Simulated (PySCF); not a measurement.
**NMR parameters of TeBr2Me2**

TeBr2Me2, C2H6Br2Te, point group C1.

Cartesian coordinates in Å; atom numbers follow the order of the lines, from 1:
```xyz
11

Te   -0.6997   -0.9323    0.0380
Br   -0.4661   -0.8209    2.6966
Br   -0.7614   -0.8095   -2.6305
C     1.4261   -0.7914   -0.1370
H     1.7620   -1.6944   -0.6619
H     1.8352   -0.7267    0.8780
H     1.6453    0.0969   -0.7413
C    -1.1108    1.1620    0.1283
H    -2.0786    1.2740    0.6331
H    -1.1371    1.5359   -0.9017
H    -0.3169    1.6209    0.7292
```

GIAO calculations in PySCF 2.14 on the PBE0-D3(BJ)/def2-SVP structure: isolated species, scalar relativity only through the core potential, equivalent atoms averaged; basis pcSseg-1 (def2-TZVP on Te).

**Question.** Give the isotropic shieldings (ppm) with B3LYP, PBE0.

**Answer.** 
| atoms | environment | B3LYP | PBE0 |
| --- | --- | --- | --- |
| Br2/Br3 | bromine bonded to Te | 2110 | 2170 |
| C4/C8 | carbon bonded to Te, 3 H | 133.2 | 141.1 |
| H5/H6/H7/H9/H10/H11 | hydrogen on a carbon bonded to Te | 28.62 | 28.48 |
| HOMO–LUMO gap (eV) | – | 5.13 | 5.55 |

**Question.** And the chemical shifts, against references computed in the same way?

**Answer.** 
```csv
atoms,"nucleus, reference",B3LYP,PBE0
Br2/Br3,"⁷⁹Br, HBr",435,414
C4/C8,"¹³C, TMS",46.0,43.3
H5/H6/H7/H9/H10/H11,"¹H, TMS",2.77,2.79
```

**Question.** Which part of the shielding of Br2/Br3 depends on the functional?

**Answer.** Diamagnetic: B3LYP 3125, PBE0 3125 ppm; paramagnetic: B3LYP -1016, PBE0 -955 ppm. The diamagnetic part, set mainly by inner electrons, hardly moves; the paramagnetic part goes with low-lying magnetically allowed excitations and carries the spread.

Te is described by an effective core potential, so it has no shielding of its own here; spin–orbit effects on the atoms bonded to it, which can be large, are absent, and the values of these neighbours are rough. Relativistic effects, spin–orbit coupling among them, are left out; they matter for Br and for the light atoms bonded to it.

Wall times with 11 atoms in the input: B3LYP/pcSseg-1 Te:def2-TZVP NMR shielding, 28 s; PBE0/pcSseg-1 Te:def2-TZVP NMR shielding, 37 s. They ran on one thread of Arm Neoverse V1. The times give a sense of scale, and aren't a controlled comparison. The hosts were shared, so the times are rough.
